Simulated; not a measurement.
The same path of BrH + CH6SSi (11 atoms, charge 0, multiplicity 1) was run twice with different band settings. Lost on the way: Si1–S2, H6–Br7. Made: Si1–Br7, S2–H6.

Method: RKS PBE0-D4/def2-SVP.

Relaxed end points:

```xyz
11
Properties=species:S:1:pos:R:3
Si -0.862 -0.469 -0.077
S 0.912 -1.707 0.183
H -1.948 -1.293 -0.686
H -1.312 0.004 1.265
C -0.341 0.936 -1.189
H 1.784 0.015 1.436
Br 2.069 1.266 2.112
H 0.411 -2.437 1.204
H -1.201 1.591 -1.400
H 0.441 1.537 -0.700
H 0.047 0.558 -2.148
```

```xyz
11
Properties=species:S:1:pos:R:3
Si -0.980 0.537 0.589
S 1.935 -2.092 -0.180
H -1.368 -0.899 0.699
H -2.138 1.389 0.985
C -0.330 0.969 -1.101
H 1.963 -1.190 0.827
Br 0.609 0.900 2.137
H 0.915 -2.767 0.390
H -1.133 0.856 -1.848
H 0.031 2.008 -1.130
H 0.495 0.290 -1.367
```

Common settings: spring 5.0 eV/Å²; optimiser quadratic models (default); start path through a guess of the saddle point; force threshold 0.03 eV/Å; iteration limit 60; end points relaxed.

| run | movable images | climbing image |
| --- | --- | --- |
| 1 | 7 | yes |
| 2 | 6 | no |

What does each run give, and how far can it be trusted?

Run 1: converged after 31 iterations, highest image 1.170 eV above the first end. A vibrational analysis at the climbing image gives one clearly imaginary mode, 278i cm⁻¹: a first-order saddle point.
Run 2: converged after 14 iterations, highest image 1.127 eV above the first end. No image climbed, so the highest image needn't sit at the top of the path.
The orbitals stay closed-shell, which can raise the energy where a bond breaks towards radicals; this wasn't checked here.

Wall times: PBE0-D4/def2-SVP relaxation (2 runs, 11 atoms), 24 to 40 s each; PBE0-D4/def2-SVP vibrational analysis, 1.9 min; PBE0-D4/def2-SVP path search (2 runs, 11 atoms), 3.6 to 8.5 min each. They ran on 2 threads of Intel Xeon Platinum 8488C (Sapphire Rapids). Launch command: `dft run input.yaml --threads 2 --pin off --max-ram 3072MiB --backend cpu --events-out ev --progress --plain --runs-dir out`. Each time covers all that its run computed. The hosts were shared, and the program was a development build.
